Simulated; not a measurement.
Computed with an electronic-structure code on PBE0-D4/def2-TZVP structures; ΔE is electronic, products minus reactants. CBS: MP2 limit from def2 TZ/QZ plus the TZ coupled-cluster correction, frozen cores. This one scheme is used for every species. DFT in def2-TZVPP. For Ge outer-core shells are correlated without core-valence functions, which leaves a few kJ/mol of doubt a bond. Scalar relativity is left out up to krypton. Each species was taken in one conformer, which may not be the lowest.

Reaction (ligand exchange at a Ge–C bond): `[CH3][GeH2][CH](F)F` + `BO` → `B[O][GeH2][CH3]` + `FCF`

`[CH3][GeH2][CH](F)F`:

Z-matrix (Å, degrees):
```
C
Ge 1 1.948
H 1 1.091 2 110.4
H 1 1.091 2 110.5 3 -120.0
H 1 1.090 2 109.8 3 119.9
C 2 1.999 1 108.4 3 -178.1
H 2 1.539 1 111.7 3 63.8
H 2 1.536 1 112.0 3 -60.2
F 6 1.366 2 109.8 1 55.6
F 6 1.363 2 110.9 1 174.0
H 6 1.096 2 114.2 1 -64.7
```

`BO`:

```xyz
5

B    -0.392    0.153   -0.015
O     0.887   -0.005   -0.409
H    -1.067    0.899   -0.663
H    -0.815   -0.434    0.944
H     1.386   -0.613    0.143
```

`B[O][GeH2][CH3]`:

```xyz
11

B    -1.956   -0.517   -0.276
O    -1.306   -0.168    0.839
Ge    0.433    0.277    1.024
C     1.350    0.210   -0.685
H    -1.393   -0.570   -1.343
H    -3.126   -0.779   -0.187
H     0.408    1.690    1.627
H     0.987   -0.742    2.033
H     2.396    0.485   -0.537
H     0.900    0.908   -1.390
H     1.307   -0.794   -1.106
```

`FCF`:

Z-matrix (Å, degrees):
```
C
F 1 1.351
F 1 1.351 2 108.6
H 1 1.093 2 108.8 3 118.2
H 1 1.094 2 108.8 3 -118.2
```

**Question.** Is it downhill or uphill in electronic energy at CCSD(T)/CBS, and by how much? (Estimate.)

**Answer.** The program gave: Downhill: ΔE = -67.4 kJ/mol.

**Question.** What do these levels give: r2SCAN-D4, PBE0-D4, MP2/def2-TZVPP, HF/def2-QZVPP, MP2/def2-QZVPP, CCSD/CBS(def2)? (An estimate is asked.)

**Answer.** Computed: r2SCAN-D4 -63.8, PBE0-D4 -61.5, MP2/def2-TZVPP -73.6, HF/def2-QZVPP -90.0, MP2/def2-QZVPP -72.4, CCSD/CBS(def2) -69.0 kJ/mol.

Largest T1 diagnostic among the species: 0.014.

From PBE to PBE0 (25 % exact exchange), in def2-TZVPP and without D4, ΔE moves by −6.5 kJ/mol. In def2-TZVPP, CCSD(T) changes the Hartree–Fock value by +18.1 kJ/mol (the triples alone add +1.6 kJ/mol) and MP2 changes it by +14.9 kJ/mol.

Wall times of runs on species here (5 to 11 atoms): PBE0-D4/def2-TZVPP single point (4 runs), 0.45 to 3.1 s each on 2 to 4 threads; r2SCAN-D4/def2-TZVPP single point (4 runs), 0.9 to 4.9 s each on 2 to 4 threads; PBE0-D4/def2-TZVP vibrational analysis (2 runs), 7 to 13 s each on 2 threads; MP2/def2-QZVPP single point (2 runs), 25 to 29 s each on 4 threads; CCSD(T)/def2-QZVPP single point (2 runs), 17 to 37 s each on 2 threads; CCSD(T)/def2-TZVPP single point (4 runs), 2.5 s to 5.2 min each on 2 to 4 threads. They ran on Arm Neoverse V1 or Arm Neoverse V2 (where recorded). Some hosts were shared, so the times are rough. The program was a development build.
